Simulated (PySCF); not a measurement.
C$_{2}$H$_{7}$Al, charge -1, doublet, geometry from GFN2-xTB (such geometries of metal compounds can be far from the true shape) (a state made from the parent by changing its charge; the spin is typed, not shown lowest).

Input for PySCF:
```python
from pyscf import gto, scf, cc

mol = gto.Mole()
mol.atom = '''
    Al    0.729791   -0.114475   -0.084578
    C    -0.720476   -1.528481    0.402992
    H    -0.329936   -2.556121    0.338070
    H    -1.604100   -1.510800   -0.252707
    H    -1.113299   -1.430720    1.427738
    C    -0.272820    1.711438   -0.119545
    H     0.372405    2.527080   -0.481753
    H    -0.633440    2.042261    0.867613
    H    -1.156798    1.726549   -0.774829
    H     0.937660   -0.407813   -1.725299
'''
mol.basis = '6-31g*'
mol.charge = -1
mol.spin = 1
mol.verbose = 4
mol.build()

mf = scf.UHF(mol)
mf.kernel()

mycc = cc.CCSD(mf)
mycc.kernel()
et = mycc.ccsd_t()
print('E(CCSD(T)) = %.10f' % (mycc.e_tot + et))
```

**Question.** Give the coupled-cluster correlation energy (without the perturbative part) at the level PySCF with CCSD(T)/6-31G*.

**Answer.** -0.3730 Eh

**Question.** Predict the MP2 correlation energy from CCSD(T)/6-31G*.

**Answer.** -0.3282 Eh

**Question.** Predict the number of basis functions from CCSD(T)/6-31G*.

**Answer.** 60

**Question.** What SCF-reference Mulliken (on the basis functions themselves) charges in atom order does CCSD(T)/6-31G* give?

**Answer.** Al1 0.27, C2 -0.76, H3 0.09, H4 0.10, H5 0.08, C6 -0.76, H7 0.09, H8 0.08, H9 0.10, H10 -0.30

**Question.** Estimate the nuclear repulsion energy that CCSD(T)/6-31G* returns for this input.

**Answer.** 93.1114 Eh

These values belong to the state on which the SCF converged, which isn't shown to be the lowest.

**Question.** Roughly what does it cost on one core?

**Answer.** very roughly 40 core-seconds.
